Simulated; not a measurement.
The numbers below are computed, except where a source is named.
Species: Rf VII. Configuration: [Rn] 5f12. Code: a radial shooting solver on a logarithmic mesh with Libxc functionals. Model: scalar-relativistic Kohn-Sham, BLYP, spin-polarised, spherical densities, finite nucleus; open shells are filled with parallel spins first (spin-orbit coupling, left out, can overturn this in heavy ions); Fermi nuclear charge, rms radius 5.95 fm (estimated from 0.836 A^(1/3) + 0.57 fm).

Normalised radial functions P(r) = r R(r), r in bohr:

```
   r/bohr * 6p down, o 5f up (the largest magnitude, 1.14, reaches the edge; | marks zero, & curves that meet)
0.0006508                             &
 0.001019                             &
 0.001594                             &
 0.002495                             &
 0.003874                             o*
 0.006064                             o*
 0.009492                             o  *
  0.01486                             o   *
  0.02325                             o    *
   0.0361                             |o  *
  0.05651                           * | o
  0.08845                      *      |     o
   0.1384                            *|            o
   0.2167                             |        *    o
   0.3391                           * |o
   0.5266        o       *            |
   0.8242  o                          |         *
     1.29              o              |                        *
    2.019                         o   |           *
     3.16                             o *
    4.907                             &
```

6p down: eigenvalue -104.24 eV, 4 radial nodes at r = 0.0503, 0.143, 0.322, 0.703 bohr, <r> = 1.36 bohr, 90 % of the charge inside 1.92 bohr. 5f up: eigenvalue -96.083 eV, 1 radial node at r = 0.343 bohr, <r> = 0.883 bohr, 90 % of the charge inside 1.35 bohr.

The run behind this needed 0.34 s (wall time) on one thread (processor not recorded).
